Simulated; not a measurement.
Sg+, 105 electrons, occupied as [Rn] 5f14 6d3 7s2 (the NIST ground configuration).

Calculated with a radial shooting solver on a logarithmic mesh with Libxc functionals: Dirac Kohn-Sham, PBEsol, spin-unpolarised, spherical densities, point nucleus; open shells are shared between the two j in proportion to 2j + 1.

Energy parts (eV):
total: -1110728.94
kinetic: 1519207.58
electron-nucleus: -3015187.81
Hartree: 402137.60
exchange-correlation: -16886.32

Orbitals (lengths in bohr, moments of r in powers of bohr; <r^-3> diverges for s and p1/2):
| orbital | occ. | eigenvalue (eV) | <r^4> | <r^-3> |
|---|---|---|---|---|
| 1s1/2 | 2 | -165898.2 | 8.686e-08 | - |
| 2s1/2 | 2 | -32835.09 | 0.00001086 | - |
| 2p1/2 | 2 | -31763.83 | 5.911e-06 | - |
| 2p3/2 | 4 | -23771.54 | 0.00001510 | 59860 |
| 3s1/2 | 2 | -8654.552 | 0.0003888 | - |
| 3p1/2 | 2 | -8175.849 | 0.0003213 | - |
| 3p3/2 | 4 | -6267.041 | 0.0006326 | 15840 |
| 3d3/2 | 4 | -5569.230 | 0.0003855 | 2858 |
| 3d5/2 | 6 | -5222.586 | 0.0004609 | 1994 |
| 4s1/2 | 2 | -2392.956 | 0.007425 | - |
| 4p1/2 | 2 | -2170.447 | 0.007316 | - |
| 4p3/2 | 4 | -1638.809 | 0.01320 | 4512 |
| 4d3/2 | 4 | -1305.424 | 0.01281 | 788.0 |
| 4d5/2 | 6 | -1215.189 | 0.01485 | 531.5 |
| 4f5/2 | 6 | -776.1206 | 0.01286 | 141.6 |
| 4f7/2 | 8 | -750.2257 | 0.01378 | 129.6 |
| 5s1/2 | 2 | -587.2000 | 0.1138 | - |
| 5p1/2 | 2 | -492.6489 | 0.1285 | - |
| 5p3/2 | 4 | -347.4171 | 0.2347 | 1223 |
| 5d3/2 | 4 | -213.5717 | 0.3354 | 187.9 |
| 5d5/2 | 6 | -192.5707 | 0.3962 | 123.8 |
| 5f5/2 | 6 | -40.3648 | 1.377 | 21.16 |
| 5f7/2 | 8 | -36.6634 | 1.566 | 18.84 |
| 6s1/2 | 2 | -99.7432 | 2.416 | - |
| 6p1/2 | 2 | -69.3565 | 3.590 | - |
| 6p3/2 | 4 | -44.0200 | 8.115 | 196.7 |
| 6d3/2 | 1.2 | -12.8602 | 44.07 | 15.08 |
| 6d5/2 | 1.8 | -11.2597 | 59.16 | 9.110 |
| 7s1/2 | 2 | -14.3071 | 111.6 | - |

The highest occupied level is 6d5/2 at -11.260 eV. The density falls to 0.001 e/bohr^3 at r = 4.44 bohr.

The run behind this took 0.4 s of wall time on one thread (processor not recorded).
